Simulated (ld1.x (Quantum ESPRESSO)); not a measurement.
## Ra (Z = 88): what ld1.x (Quantum ESPRESSO) 7.5 does with a changed input

Command:

```bash
ld1.x < Ra.in > Ra.out
```

Input:

```
&input
   title='Ra', zed=88., rel=1, dft='PZ', iswitch=3,
   config='[Rn] 6d0 7s1.75 7p0.25',
   nld=3, rlderiv=4.55, eminld=-5.0, emaxld=5.0, deld=0.02
 /
 &inputp
   pseudotype=2, tm=.true., lloc=-1, rcloc=4.05,
   nlcc=.true., new_core_ps=.true., rcore=1.45,
   file_pseudopw='Ra.UPF', file_wfcaegen='ae.wfc', file_wfcncgen='nc.wfc', file_beta='beta', file_chi='chi'
 /
3
6S  1  0   2.00   0.00  2.25  2.25  0.0
6P  2  1   6.00   0.00  3.00  3.00  0.0
6D  3  3   0.00   0.00  4.20  4.20  0.0
 &test
   configts(1)='6s2 6p6 6d0 7s1.75 7p0.25'
 /
```

Output:

```
Program LD1 v.7.5

 %%%%%%%%%%%%%%%%%%%%%%%%%%%%%%%%%%%%%%%%%%%%%%%%%%%%%%%%%%%%%%%%%%%%%%%%%%%%%%
     Error in routine read_psconfig (3):
     ps-label wrong?
 %%%%%%%%%%%%%%%%%%%%%%%%%%%%%%%%%%%%%%%%%%%%%%%%%%%%%%%%%%%%%%%%%%%%%%%%%%%%%%

     stopping ...
```

Q: This input was made by a single change from one that runs to its end. What was changed?

A: The change: angular momentum of 6D typed wrongly. The program refuses the input: "read_psconfig: ps-label wrong?".
